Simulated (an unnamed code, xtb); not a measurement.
GFN2-xTB against PBE0-D3(BJ) for C3H8N (SMILES [CH2]N(C)C), multiplicity 2. Each level is taken at its own relaxed geometries (xtb for GFN2-xTB; the unnamed code for the rest; where no basis is named, def2-TZVP; DFT functionals carry a dispersion term only where D3 is named).

The structure compared is the lowest at PBE0-D3(BJ) among those that both levels reach and that pass the checks made (modes over 15 cm⁻¹, clear bonding, no singlet with degenerate open orbitals and, where defined, T1 under 0.022 for singlets or 0.03 for open shells and <S²> within 0.1 of the pure value). Its geometry at PBE0-D3(BJ):

```xyz
12

C     -0.1338     1.3494     0.6510
N     -0.0718     0.0253     0.2899
C      1.2308    -0.5283     0.0301
C     -1.1207    -0.4784    -0.5566
H     -1.1189     1.7773     0.7793
H      0.6919     1.7390     1.2311
H      1.6311    -0.2140    -0.9465
H      1.1801    -1.6193     0.0468
H      1.9275    -0.2037     0.8044
H     -2.0859    -0.1180    -0.1973
H     -1.0024    -0.1587    -1.6037
H     -1.1279    -1.5703    -0.5284
```
Charge 0, spin multiplicity 2.

```csv
quantity,GFN2-xTB,PBE0-D3(BJ),GFN2-xTB − PBE0-D3(BJ)
mean C–H bond (Å),1.088,1.092,-0.003
shortest N–C bond (Å),1.387,1.374,+0.014
longest N–C bond (Å),1.440,1.439,+0.001
highest mode (cm⁻¹),3150,3278,-129
harmonic zero-point energy (kcal/mol),65.06,67.03,-1.98
```

The ab initio and DFT runs are unrestricted. Only some starts were tried; other isomers or loose complexes may lie lower. Modes are matched by rank, not by symmetry. 

PBE0-D3(BJ) is itself an approximate functional, so these are differences between two approximations. Differences are taken before rounding.
Like structures have the same bonds, angles within 12° and torsions within 30°; open shells and d-metal species must also agree within 0.045 Å and 12 % in the top mode, and such a diatomic may not be both longer by over 0.015 Å and stiffer by over 3 % at one level, to screen out the grossest mismatches of electronic state.
GFN2-xTB: This xTB method has no spin polarisation; the multiplicity only sets the occupations.
Bonds are judged by distance (1.2 times the sum of covalent radii, 1.32 for bridging hydrogen, 1.5 where pieces are held stiffly; atoms across a flat four-ring of two O, N, S or halogen bridges, and doubly bridged s-block atoms, are not joined).
